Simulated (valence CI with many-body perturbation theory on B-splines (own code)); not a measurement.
Which ion has this spectrum?

A relativistic CI+MBPT calculation for an atom or ion with 49 electrons gives these levels (cm⁻¹):

| J | Parity | E | g |
| --- | --- | --- | --- |
| 9/2 | odd | 0.0 | 0.79 |
| 3/2 | odd | 52264 | 0.76 |
| 11/2 | odd | 75986 | 0.97 |
| 5/2 | odd | 83512 | 0.78 |
| 9/2 | odd | 105880 | 1.00 |
| 13/2 | odd | 117394 | 1.03 |
| 5/2 | odd | 123710 | 0.96 |
| 3/2 | odd | 125371 | 1.35 |
| 7/2 | odd | 126674 | 1.01 |
| 15/2 | odd | 143668 | 1.06 |
| 7/2 | odd | 147500 | 1.06 |
| 1/2 | odd | 166547 | 0.28 |
| 11/2 | odd | 167246 | 1.06 |
| 3/2 | odd | 167627 | 1.07 |

The energies are calculated, and their last digits are not significant.

Problem. Which is it?
A. Ra39+
B. Fr38+
C. At36+
D. Pa42+

Solution. A. Ra39+, ground level (4f5/2^3) J=9/2.

Cost: the calculation behind this took 2.2 min (wall time) on one thread of Intel Xeon at 2.3 GHz. The host was shared with other jobs, which can slow a run.
